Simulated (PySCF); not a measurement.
## Removal energies of At³⁺ from EOM-IP-GCCSD

Reference: closed-shell At³⁺, [Xe] 4f14 5d10 6s2 6p2; 6p1/2 filled at m_j = -1/2, +1/2; one electron is removed. Calculated with PySCF 2.14, two-component X2C-1e with screened spin-orbit coupling, x2c-TZVPPall-2c with one added diffuse shell each of s, p, d, f type (12s12p10d4f, 126 functions); frozen [Kr] 4d10 4f14; the 26 highest virtual spinors dropped; of the others 108 kept and the rest restored at second order. No Breit or QED terms. Binding energies in eV.

```csv
level,Koopmans,second order,EOM-CCSD
5d5/2,76.817,74.569,75.071
6s1/2,51.388,51.321,51.242
6p1/2,38.999,39.255,39.450
```

For comparison, the ionisation energy of At³⁺ is 39.65 eV (semi-empirical (NIST evaluation); NIST Atomic Spectra Database, ionization energies).

Only part of the computed levels is shown.

The PySCF run behind this lasted 17 s of wall time on 4 threads of Intel Xeon 6975P-C. The host was shared with other jobs, which can slow a run. Work shared with other runs, such as the integrals, isn't counted.
